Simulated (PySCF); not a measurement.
## Electron correlation in Po (polonium, neutral)

[Xe] 4f14 5d10 6s2 6p4, high-spin 3P determinant. All numbers are calculated (PySCF 2.14, scalar relativity through the core potential, in def2-SVP with the def2 core potential (60 electrons)). Frozen: 5s2 5p6 5d10; 6 electrons correlated.

MP2 pair energies summed by pair of shells (mhartree):

| pair | energy | share (%) |
| --- | --- | --- |
| 6p-6p | -25.14 | 49.4 |
| 6s-6p | -21.79 | 42.8 |
| 6s-6s | -3.97 | 7.8 |

Total MP2 correlation energy: -50.90 mhartree.

Same-spin part -13.39 and opposite-spin part -37.50 mhartree; SCS-MP2 scales them by 1/3 and 6/5 to -49.47 mhartree.

| level | correlation energy (mhartree) |
| --- | --- |
| CCSD | -62.01 |
| (T) | -0.53 |
| CCSD(T) | -62.54 |

Diagnostics: T1 = 0.0070, D1 = 0.0170, largest double amplitude 0.054.

Problem. Is a single reference adequate?

Solution. Yes, within this model without spin-orbit coupling: T1 lies below 0.03 and no double amplitude reaches 0.07.

Spin-orbit coupling is strong in this species, so the high-spin LS determinant is a model state.

Run times: of two timed runs behind this, the shorter took 0.01 s of wall time and the longer 0.18 s, on one thread of Arm Neoverse N1. The hosts were shared with other jobs. Work shared with other runs, such as the integrals, isn't counted.
